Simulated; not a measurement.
At V, 81 electrons, occupied as [Hg] 6p1. Method: Dirac Kohn-Sham, PBE, spin-unpolarised, spherical densities, point nucleus; open shells fill j = l - 1/2 first; computed with a radial shooting solver on a logarithmic mesh with Libxc functionals.

Normalised radial functions P(r) = r R(r) (large component), r in bohr:

r,5p1/2
0.000686,0.0108
0.0007923,0.0123
0.0009223,0.0142
0.001065,0.0163
0.00124,0.0190
0.001444,0.0221
0.001667,0.0255
0.001941,0.0299
0.002259,0.0351
0.002609,0.0410
0.003038,0.0485
0.003508,0.0569
0.004084,0.0674
0.004755,0.0801
0.005491,0.0943
0.006393,0.1119
0.007442,0.1325
0.008595,0.1551
0.01001,0.1820
0.01156,0.2104
0.01345,0.2427
0.01566,0.2760
0.01809,0.3067
0.02105,0.3351
0.02432,0.3544
0.02831,0.3612
0.03295,0.3479
0.03806,0.3104
0.04431,0.2394
0.05158,0.1333
0.05957,0.0030
0.06935,-0.1552
0.08009,-0.3061
0.09324,-0.4373
0.1085,-0.5039
0.1254,-0.4765
0.1459,-0.3338
0.1699,-0.0828
0.1962,0.2141
0.2284,0.5139
0.2638,0.6999
0.3071,0.7134
0.3575,0.5036
0.4129,0.1262
0.4806,-0.3715
0.5551,-0.8239
0.6462,-1.1682
0.7523,-1.3063
0.8688,-1.2427
1.011,-1.0247
1.177,-0.7382
1.36,-0.4783
1.583,-0.2643
1.828,-0.1313
2.128,-0.0534
2.478,-0.0180
2.862,-0.0053
3.331,-0.0011
3.878,-0.0002
4.479,0.0000
5.214,0.0000
6.022,0.0000
7.01,0.0000

5p1/2: eigenvalue -180.22 eV, 3 radial nodes at r = 0.0598, 0.177, 0.430 bohr, <r> = 0.834 bohr, 90 % of the charge inside 1.20 bohr.

The run behind this needed 0.17 s of wall time on one thread (processor not recorded).
